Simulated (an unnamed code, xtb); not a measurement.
One start relaxed at several levels (xtb for GFN2-xTB, else the unnamed code in def2-TZVP; the unnamed code runs restricted): C2H10Ge2 (intended: SMILES [CH3][GeH2][CH2][GeH3]), force-field geometry of the drawing.

```xyz
14

C      0.8678    -1.1892     1.3887
Ge    -0.5834    -1.1619     0.0944
C     -0.2049     0.1426    -1.2979
Ge    -0.1735     1.9293    -0.5305
H      0.9331    -0.2039     1.8937
H      1.8233    -1.4022     0.8669
H      0.6737    -1.9783     2.1436
H     -1.9088    -0.7912     0.8070
H     -0.7166    -2.5657    -0.5484
H     -0.9957     0.0908    -2.0739
H      0.7795    -0.0811    -1.7575
H      0.9761     2.0305     0.5039
H     -1.5280     2.2129     0.1677
H      0.0572     2.9674    -1.6578
```
Charge 0, spin multiplicity 1.

Bonds are judged by distance (1.2 times the sum of covalent radii, 1.32 for bridging hydrogen, 1.5 where pieces are held stiffly; atoms across a flat four-ring of two O, N, S or halogen bridges, and doubly bridged s-block atoms, are not joined).

```csv
level,first stationary point,lowering from it (kcal/mol),final structure,point group,C–Ge bonds (Å),C–H bonds (Å),Ge–H bonds (Å),lowest mode (cm⁻¹),"rough cost (core-s, shared machine)"
GFN2-xTB,minimum,0.0,same bonds,C1,1.961 to 1.975,1.087 to 1.090,1.494 to 1.511,43,-
PBE,minimum,0.0,same bonds,C1,1.970 to 1.976,1.098 to 1.100,1.549 to 1.555,36,400
PBE0,minimum,0.0,same bonds,C1,(withheld),(withheld),(withheld),33,1000
```

Question: Estimate the withheld PBE0 entries.

Answer: 
- PBE0, C–Ge bonds (Å): 1.955 to 1.961
- PBE0, C–H bonds (Å): 1.091 to 1.093
- PBE0, Ge–H bonds (Å): 1.539 to 1.544
